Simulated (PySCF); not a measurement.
B(H)3(NH3) (BH6N), SMILES B.N (of its parts, which are bonded in the computed structure), neutral, multiplicity 1.

The structure is a stationary point at r2SCAN-D4/def2-TZVP.

Vertical ionisation energy (IE) and electron affinity (EA) in eV. Rows of orbital energies are one-electron estimates. Where ΔSCF, EOM or ADC give a negative EA the extra electron is unbound and the value depends on the basis.

```json
[
 {"level": "−ε(HOMO), −ε(LUMO), B3LYP/def2-TZVPD (PySCF)", "IE": "7.64", "EA": "0.87"},
 {"level": "−ε(HOMO), −ε(LUMO), PBE0/def2-TZVPD (PySCF)", "IE": "7.82", "EA": "0.53"},
 {"level": "ADC(2)/aug-cc-pVDZ (PySCF)", "IE": "10.46", "EA": "-0.23"}
]
```

Computed lowest 1s main lines (those of the lightest heavy element) from CVS-ADC(2)-x/aug-cc-pVDZ (PySCF, non-relativistic), with pole strengths:
195.1 eV (1.54).

Task: Beyond the first one, list the lowest photoelectron lines from PySCF 2.14.0 with ADC(2)/aug-cc-pVDZ with their pole strengths (two spins summed). (Estimate from the structure and the level; the computed values follow.)

Result: 12.43 eV (1.80), 17.32 eV (1.77), 18.06 eV (1.80), 18.06 eV (1.80).
